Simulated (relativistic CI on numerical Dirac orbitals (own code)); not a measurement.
**Sensitivity of the levels of Bk⁶⁺ to α and to the nuclear radius**

Method of calculation: Dirac-Coulomb-Breit CI, orbitals from a KLI potential per configuration, derivatives by finite differences, unscaled Slater integrals, QED left out (own radial code, finite nucleus).

Configurations in the expansion (outside the closed core [Xe] 4f14 5d10 6p6): 5f5 6s2, 5f4 6s2 7s, 5f3 6s2 7s2, 5f4 6s 7s2. The list is cut by size and lacks configurations that can hold low levels.

With x = (α/α₀)² − 1 an excitation energy changes as ω = ω₀ + qx; K = 2q/ω₀ is the relative enhancement. Terms are leading LS components, so labels can repeat. The field-shift factor is F = δν/δ⟨r²⟩ for the transition from the lowest level.

Lowest level 5f5 6s2 6H°_5/2.

```
           Level  ω₀ (cm⁻¹)  q (cm⁻¹)  F (GHz/fm²)
 5f5 6s2 6H°_7/2     5608.3      7383         2.83
 5f5 6s2 6H°_9/2    10612.5     12090         4.83
 5f5 6s2 6F°_5/2    11834.6      3872         2.75
 5f5 6s2 6F°_3/2    12027.6      6106         3.39
 5f5 6s2 6F°_1/2    12655.2      8141         4.04
5f5 6s2 6H°_11/2    14823.4     14350         6.05
 5f5 6s2 6F°_7/2    16819.3     10460         5.25
5f5 6s2 6H°_13/2    18289.0     14710         6.63
5f5 6s2 6H°_15/2    20087.8      9314         5.43
 5f5 6s2 6F°_9/2    21622.6     14090          6.9
 5f5 6s2 6F°_5/2    23751.4     10510         6.32
5f5 6s2 4M°_15/2    25556.3     11460         6.85
5f5 6s2 6F°_11/2    26015.0     16150         8.06
 5f5 6s2 4F°_3/2    26861.2     11490         7.06
 5f5 6s2 4I°_9/2    28762.6      8444          6.5
5f5 6s2 4L°_13/2    28907.4      9117         6.68
5f5 6s2 4K°_11/2    29017.4      9242         6.73
 5f5 6s2 4P°_5/2    30776.7      7219         6.35
 5f5 6s2 4G°_7/2    30907.5     13890         8.28
5f5 6s2 4M°_17/2    32253.4     12100            8
 5f5 6s2 2P°_1/2    33995.5      7378         6.95
 5f5 6s2 6P°_3/2    35717.9      9517         7.63
 5f5 6s2 4G°_9/2    36310.0     13830         9.03
```

At this charge configurations can still be misplaced by up to about 7 % of their energy. Terms inside the open d or f shell come out 10 to 20 % too wide with unscaled integrals. Levels and lines within the n = 5 or 6 shells can be off by up to 10 % or somewhat more, and those that change n by about 2 %, since core polarisation is missing.

**Question.** Which transition from the lowest level has the largest |K|?

**Answer.** 5f5 6s2 6H°_7/2 at 5608.3 cm⁻¹, K = 2.63.
